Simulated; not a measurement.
C9H21O3STa⁺, that is TaS(OiPr)3 with one electron fewer. Total charge 1; doublet. Geometry PBE-D4/def2-SVP, that of the neutral singlet.

```xyz
35

Ta   -0.217    0.186    0.121
S    -1.284   -1.567   -0.680
O    -0.920    0.641    1.830
C    -1.682    0.160    2.943
C    -1.064   -1.135    3.470
C    -3.146    0.001    2.537
H    -1.601    0.949    3.726
H    -1.123   -1.928    2.695
H    -1.600   -1.489    4.374
H     0.001   -0.981    3.737
H    -3.553    0.961    2.160
H    -3.240   -0.760    1.735
H    -3.759   -0.322    3.403
O    -0.441    1.644   -1.080
C    -0.770    2.016   -2.421
C     0.155    1.296   -3.400
C    -0.699    3.536   -2.531
H    -1.818    1.682   -2.606
H     1.210    1.594   -3.226
H    -0.108    1.546   -4.448
H     0.071    0.198   -3.274
H    -1.369    4.012   -1.789
H     0.335    3.889   -2.342
H    -1.005    3.869   -3.543
O     1.624   -0.260    0.278
C     2.614   -1.276    0.081
C     2.694   -1.638   -1.400
C     2.305   -2.475    0.975
H     3.580   -0.820    0.400
H     1.732   -2.076   -1.737
H     3.500   -2.377   -1.581
H     2.905   -0.738   -2.012
H     2.244   -2.166    2.037
H     1.334   -2.926    0.684
H     3.095   -3.248    0.883
```

In the def2 sets Ta takes a core potential; there is no spin–orbit coupling. Single mean-field runs in def2-TZVP are fitted with def2-universal-jkfit. At PBE-D4/def2-TZVP the gap within one spin of the charge 1 doublet nearly closes, so an electron or hole may be smeared out by delocalisation error.

**Question.** Estimate the α-spin orbital energies around the gap (eV) with PBE-D4/def2-TZVP, B97M-V/def2-TZVP, PBE0-D4/def2-TZVP.

**Answer.** 
```json
{"orbital": "HOMO−5", "PBE-D4/def2-TZVP": "-11.37", "B97M-V/def2-TZVP": "-11.85", "PBE0-D4/def2-TZVP": "-12.84"}
{"orbital": "HOMO−4", "PBE-D4/def2-TZVP": "-11.32", "B97M-V/def2-TZVP": "-11.82", "PBE0-D4/def2-TZVP": "-12.83"}
{"orbital": "HOMO−3", "PBE-D4/def2-TZVP": "-11.08", "B97M-V/def2-TZVP": "-11.67", "PBE0-D4/def2-TZVP": "-12.70"}
{"orbital": "HOMO−2", "PBE-D4/def2-TZVP": "-10.91", "B97M-V/def2-TZVP": "-11.44", "PBE0-D4/def2-TZVP": "-12.36"}
{"orbital": "HOMO−1", "PBE-D4/def2-TZVP": "-10.73", "B97M-V/def2-TZVP": "-11.12", "PBE0-D4/def2-TZVP": "-12.12"}
{"orbital": "HOMO", "PBE-D4/def2-TZVP": "-10.64", "B97M-V/def2-TZVP": "-10.99", "PBE0-D4/def2-TZVP": "-11.98"}
{"orbital": "LUMO", "PBE-D4/def2-TZVP": "-6.46", "B97M-V/def2-TZVP": "-6.49", "PBE0-D4/def2-TZVP": "-6.07"}
{"orbital": "LUMO+1", "PBE-D4/def2-TZVP": "-6.12", "B97M-V/def2-TZVP": "-6.13", "PBE0-D4/def2-TZVP": "-5.70"}
{"orbital": "LUMO+2", "PBE-D4/def2-TZVP": "-5.07", "B97M-V/def2-TZVP": "-5.15", "PBE0-D4/def2-TZVP": "-4.56"}
{"orbital": "LUMO+3", "PBE-D4/def2-TZVP": "-5.02", "B97M-V/def2-TZVP": "-5.01", "PBE0-D4/def2-TZVP": "-4.37"}
{"orbital": "LUMO+4", "PBE-D4/def2-TZVP": "-4.87", "B97M-V/def2-TZVP": "-4.85", "PBE0-D4/def2-TZVP": "-4.21"}
{"orbital": "LUMO+5", "PBE-D4/def2-TZVP": "-3.96", "B97M-V/def2-TZVP": "-3.99", "PBE0-D4/def2-TZVP": "-3.30"}
{"orbital": "β HOMO", "PBE-D4/def2-TZVP": "-10.50", "B97M-V/def2-TZVP": "-10.93", "PBE0-D4/def2-TZVP": "-11.93"}
{"orbital": "β LUMO", "PBE-D4/def2-TZVP": "-10.46", "B97M-V/def2-TZVP": "-10.71", "PBE0-D4/def2-TZVP": "-10.12"}
```

Wall times with 35 atoms in the input: PBE-D4/def2-TZVP single point, 9.5 s; PBE0-D4/def2-TZVP single point, 9.5 s; B97M-V/def2-TZVP single point, 22 s. They ran on one NVIDIA H100 GPU, with 2 threads of AMD EPYC 7R13. Launch command: `dft run in.yaml --threads 2 --pin off --events-out ev --progress --plain --max-ram 22528MiB --backend cuda --devices 0, --max-vram 18GiB`. The times give a sense of scale, and aren't a controlled comparison. The hosts and some GPUs were shared, so the times are rough. The program was a development build.
